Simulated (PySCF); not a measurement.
C₅H₉NOSi.
Z-matrix (Å and degrees, PBE0-D3(BJ)/def2-SVP geometry), rows numbered from 1:
```
C 
N   1  1.4381
C   2  1.3774  1  126.56
C   3  1.3747  2  108.33  1   176.80
C   4  1.4253  3  107.66  2    -0.26
C   2  1.3655  1  124.85  3   175.86
O   6  1.3457  2  118.10  1     3.27
Si  7  1.6817  6  124.44  2  -178.97
H   1  1.0975  2  109.43  3   153.18
H   1  1.1027  2  111.84  3   -86.80
H   1  1.0983  2  109.58  3    33.89
H   3  1.0874  2  120.56  1    -3.46
H   4  1.0880  3  125.86  2   179.27
H   5  1.0883  4  127.46  3   179.52
H   8  1.4920  7  110.11  6    59.80
H   8  1.4857  7  104.89  6   179.30
H   8  1.4921  7  110.32  6   -61.17
```

All values: wB97X-D/def2-SVPD (PySCF, non-relativistic), on one gas-phase PBE0-D3(BJ)/def2-SVP geometry that isn't relaxed in the solvent. The solvent is an IEF-PCM continuum (Bondi radii, 1.10 Å for H, scaled by 1.2), and excitations are vertical TDDFT with non-equilibrium linear response and a frozen core. Only the electrostatic response of the medium enters.

Gas-phase singlets (H = HOMO, L = LUMO):

```
state  E (eV)  λ (nm)      f           leading configurations
   S1   5.343     232  0.000                          H→L 87%
   S2   6.054     205  0.168  H→L+3 48%, H→L+2 22%, H→L+1 12%
   S3   6.124     202  0.057  H→L+3 33%, H→L+1 32%, H→L+5 12%
   S4   6.434     193  0.007             H→L+4 64%, H→L+2 20%
   S5   6.528     190  0.029  H→L+2 32%, H→L+1 30%, H→L+4 18%
```

**Question.** Give the list for chloroform (ε = 4.711), n² = 2.09.

**Answer.** 
| state | E (eV) | λ (nm) | f | leading configurations | change by rank (eV) |
| --- | --- | --- | --- | --- | --- |
| S1 | 5.443 | 228 | 0.001 | H→L 87% | +0.100 |
| S2 | 6.020 | 206 | 0.272 | H→L+2 85% | -0.034 |
| S3 | 6.203 | 200 | 0.018 | H→L+1 36%, H→L+3 31%, H→L+5 12% | +0.079 |
| S4 | 6.586 | 188 | 0.008 | H→L+4 40%, H→L+7 18%, H-1→L+2 12% | +0.152 |
| S5 | 6.636 | 187 | 0.018 | H→L+7 33%, H→L+4 24%, H-1→L+2 20% | +0.108 |

**Question.** Give the list for water (ε = 78.36), n² = 1.78.

**Answer.** 
```tsv
state	E (eV)	λ (nm)	f	leading configurations	change by rank (eV)
S1	5.480	226	0.001	H→L 87%	+0.137
S2	6.058	205	0.255	H→L+2 88%	+0.004
S3	6.245	199	0.017	H→L+3 37%, H→L+1 36%	+0.121
S4	6.621	187	0.012	H→L+7 44%, H-1→L+2 29%, H→L+4 10%	+0.187
S5	6.694	185	0.015	H→L+4 54%, H→L+7 9%, H→L+3 9%	+0.166
```

**Question.** The ground-state energy changes by -0.178 eV from gas to water. By how much does the total energy of gas-phase S1 change?

**Answer.** E(S1) = E(S0) + excitation energy, so it changes by -0.178 + 0.137 = -0.041 eV: it is lowered less than the ground state, which is what a blue shift means. This is the vertical state, with the slow part of the continuum still set for S0.

**Question.** How do the frontier levels move from gas to water?

**Answer.** 
```
orbital  gas (eV)  solvent (eV)  change (eV)                     Löwdin shares, gas                  Löwdin shares, solvent
 LUMO+2      2.67          2.68        +0.01  C1 25 %, Si8 12 %, H10 12 %, H11 11 %      C3 19 %, N2 14 %, C4 14 %, C6 10 %
 LUMO+1      2.13          2.26        +0.13   Si8 53 %, H16 10 %, H15 8 %, H17 8 %  Si8 52 %, H15 10 %, H16 10 %, H17 10 %
   LUMO      1.78          1.87        +0.09  Si8 36 %, O7 12 %, H17 11 %, H15 11 %   Si8 33 %, O7 12 %, H17 10 %, H15 10 %
   HOMO     -7.37         -7.57        -0.20     C3 26 %, C6 19 %, C5 15 %, C4 14 %      C3 25 %, C6 19 %, C5 15 %, C4 15 %
 HOMO-1     -8.59         -8.76        -0.17      N2 28 %, C5 24 %, C4 23 %, C6 6 %       N2 28 %, C5 24 %, C4 22 %, C6 6 %
 HOMO-2    -11.25        -11.24        +0.01  Si8 24 %, O7 23 %, H17 18 %, H15 12 %   Si8 27 %, O7 21 %, H17 20 %, H15 14 %
 HOMO-3    -11.36        -11.34        +0.02  O7 33 %, Si8 20 %, H16 12 %, H15 10 %   O7 29 %, Si8 24 %, H16 16 %, H15 11 %
```

The HOMO–LUMO gap goes from 9.16 to 9.43 eV. Rows go by rank; for LUMO+2 the atom shares or the degeneracy differ between the runs, so the row needn't follow one orbital.

Note: wB97X-D ran without an empirical dispersion term, which enters the total energy and its gradient alone.

Cost: 3 timed runs behind this (TDDFT wB97X-D/def2-SVPD; inputs of 17 atoms) took 2.1 to 2.4 min of wall time each, on one thread (processor not recorded).
